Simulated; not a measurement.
Harmonic frequencies (cm⁻¹) at PBE0-D4/def2-TZVP from the program: 127, 130, 217, 247, 362, 640, 756, 925, 996, 1008, 1113, 1174, 1202, 1366, 1537, 2996, 3033, 3712.

(1) Which molecule is it?
A. `[I][Al]1[NH]C[O]1`
B. `N[SiH](S)I`
C. `C#CC#[C][AlH2]`
D. `F/C=N/[SiH2]F`

Answers

(1) A.

Wall-clock times of runs on species here: PBE0-D4/def2-TZVP vibrational analysis (4 runs), 1.7 to 3.7 min each. They ran on 2 to 4 threads of various AMD EPYC and Arm Neoverse processors. Shared hosts; development build.
